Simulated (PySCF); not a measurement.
## Correlation energy of Cf⁸¹⁺ (californium, charge +81)

[Ne] 3s2 3p5, 2P determinant. All numbers are calculated (PySCF 2.14, scalar relativity by spin-free X2C-1e, in an even-tempered Gaussian basis (16 s from 30 bohr⁻², ratio 2.5; 13 p from 38 bohr⁻², ratio 2.5; 4 d from 150 bohr⁻², ratio 2.7; 4 f from 230 bohr⁻², ratio 2.7)). Frozen: 1s2; 15 electrons correlated; the 18 highest virtual orbitals of each spin left out.

```tsv
level	correlation energy (mhartree)
CCSD	-724.95
(T)	-0.35
CCSD(T)	-725.30
```

Diagnostics: T1 = 0.00012, D1 = 0.0005, largest double amplitude 0.009.

Spin-orbit coupling, absent here, splits the open shell strongly.

Cost of the coupled-cluster step: of the order of 60 core-seconds, for 15 correlated electrons.

Iterations:

```
CC2 = 0
CCSD nocc = (np.int64(8), np.int64(7)), nmo = (84, 84)
frozen orbitals [[0, 85, 86, 87, 88, 89, 90, 91, 92, 93, 94, 95, 96, 97, 98, 99, 100, 101, 102], [0, 85, 86, 87, 88, 89, 90, 91, 92, 93, 94, 95, 96, 97, 98, 99, 100, 101, 102]]
max_cycle = 100
direct = 0
conv_tol = 1e-08
conv_tol_normt = 1e-06
diis_space = 8
diis_start_cycle = 0
Init t2, MP2 energy = -0.717935308269253
Init E_corr(UCCSD) = -0.717935308269254
cycle = 1  E_corr(UCCSD) = -0.724264699669322  dE = -0.0063293914  norm(t1,t2) = 0.00201972
cycle = 2  E_corr(UCCSD) = -0.72489377970857  dE = -0.000629080039  norm(t1,t2) = 0.000189248
cycle = 3  E_corr(UCCSD) = -0.724950114334262  dE = -5.63346257e-05  norm(t1,t2) = 1.94108e-05
cycle = 4  E_corr(UCCSD) = -0.724949815283592  dE = 2.9905067e-07  norm(t1,t2) = 4.45984e-07
cycle = 5  E_corr(UCCSD) = -0.724949812500024  dE = 2.78356882e-09  norm(t1,t2) = 7.18228e-09
UCCSD converged
E(UCCSD) = -24315.71291167067  E_corr = -0.7249498125000235
UCCSD(T) correction = -0.000346379788969001
```

At this charge the one-electron X2C treatment keeps the bare 1/r₁₂, with no two-electron picture change or Breit term. The effect here is smaller than on the frozen 1s shell; and a scalar Hamiltonian misses the large spin-orbit splitting of the p shells, which matters for ns² → np² pairs.
